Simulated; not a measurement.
Basis sets compared for SiH2(NHEt)2 (C₄H₁₄N₂Si). The state is a singlet with charge 0. Geometry PBE-D4/def2-SVP. The program on 4 threads of Arm Neoverse V1 on a shared host; times are rough, and most runs start from earlier orbitals.

Cartesian coordinates in Å:
```
C 2.405 0.484 -1.305
C 2.654 -0.247 -2.628
C -2.479 0.158 1.241
C -2.589 -0.345 2.684
N 1.003 0.653 -0.958
N -1.144 0.575 0.843
Si 0.050 -0.406 0.042
H 1.103 -1.107 0.875
H -0.793 -1.478 -0.618
H 0.493 1.278 -1.591
H 2.909 1.479 -1.335
H 2.896 -0.074 -0.478
H 2.231 -1.272 -2.601
H 3.740 -0.326 -2.849
H 2.177 0.289 -3.476
H -0.808 1.409 1.334
H -3.197 0.999 1.090
H -2.808 -0.644 0.545
H -1.942 -1.233 2.845
H -3.633 -0.628 2.936
H -2.269 0.436 3.405
```

Another isomer (singlet) lies 0.84 eV lower at PBE0-D4/def2-TZVP; other spin states weren't run for this one.

Binding counts from free atoms (C triplet, N quartet, Si triplet, H doublet) in the same basis, without a counterpoise term.

| level | functions | energy (Eh) | HOMO (eV) | LUMO (eV) | binding per atom (eV) | wall time |
| --- | --- | --- | --- | --- | --- | --- |
| PBE-D4/def2-SVP | 172 | -559.0944 | -5.09 | 0.61 | 3.95 | 2.3 s |
| PBE0-D4/def2-SVP | 172 | -559.1684 | -6.47 | 1.48 | 3.90 | 3.3 s |

Problem. Estimate the rows for PBE-D4/def2-TZVP (with forces), PBE0-D4/def2-TZVP.

Solution. 
| level | functions | energy (Eh) | HOMO (eV) | LUMO (eV) | binding per atom (eV) | wall time |
| --- | --- | --- | --- | --- | --- | --- |
| PBE-D4/def2-TZVP (with forces) | 307 | -559.5008 | -5.27 | 0.06 | 3.93 | 5.5 s |
| PBE0-D4/def2-TZVP | 307 | -559.5667 | -6.59 | 0.89 | 3.88 | 8 s |
